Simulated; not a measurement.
## AlBClH3N: structure from calculated spectroscopic constants

These gas-phase data were calculated for one isomer of AlBClH3N at B3LYP-D3(BJ)/def2-SVP (harmonic, unscaled wavenumbers; equilibrium rotational constants with average atomic masses):

| Property | Result |
| --- | --- |
| rotational constants | 44.12, 1.505, 1.455 GHz |
| all wavenumbers above 1500 cm⁻¹ | 3525, 2625, 1813 |

Candidates:

(1) `B[NH][Al][Cl]`, a doublet
(2) `[AlH][NH]BCl`, a doublet

Q: Which structure fits?

A: Candidate (2). The band at 1813 cm⁻¹ lies where the Al–H stretch is expected; (1) has no mode between 1700 and 2050 cm⁻¹.

The same quantities for all candidates:

|  | rotational constants (GHz) | wavenumbers above 1500 cm⁻¹ | E above the lowest, B3LYP-D3(BJ)/def2-SVP (kcal/mol) |
| --- | --- | --- | --- |
| (1) | 23.55, 1.914, 1.77 | 3541, 2618, 2531 | 0.0 |
| (2) | 44.12, 1.505, 1.455 | 3525, 2625, 1813 | 15.5 |

Each candidate is one conformer. Open shells are spin-unrestricted. Programs: an electronic-structure code.

Run times: 4 timed runs behind this (inputs of 7 atoms) took 47 s to 1.8 min of wall time each, on one thread of Arm Neoverse V1. The hosts were shared with other jobs. The program was a development build.
